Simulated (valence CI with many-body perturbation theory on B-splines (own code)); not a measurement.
**Which ion has this spectrum?**

A relativistic CI+MBPT calculation for an atom or ion with 15 electrons gives these levels (× 10³ cm⁻¹):

```tsv
J	Parity	E	g
3/2	odd	0.00	1.32
3/2	even	2387.7	0.77
5/2	even	4154.0	1.18
3/2	odd	7333.6	1.45
5/2	odd	7448.2	1.18
1/2	odd	7610.6	0.64
5/2	even	9286.1	1.44
3/2	even	9547.9	1.12
1/2	even	9603.7	1.89
5/2	even	9684.1	0.95
1/2	even	9725.8	0.29
3/2	even	9739.2	0.91
7/2	even	9806.4	1.00
5/2	even	10132	1.13
```

The energies are calculated, and their last digits are not significant.

(1) Which is it?
A. Ra73+
B. Th75+
C. U77+
D. Pa76+

## Answers

(1) B. Th75+, ground level (3s^2 3p1/2^2 3p3/2) J=3/2.

Cost: the calculation behind this took 2.8 min on one thread of Arm Neoverse V1. The host was shared with other jobs.
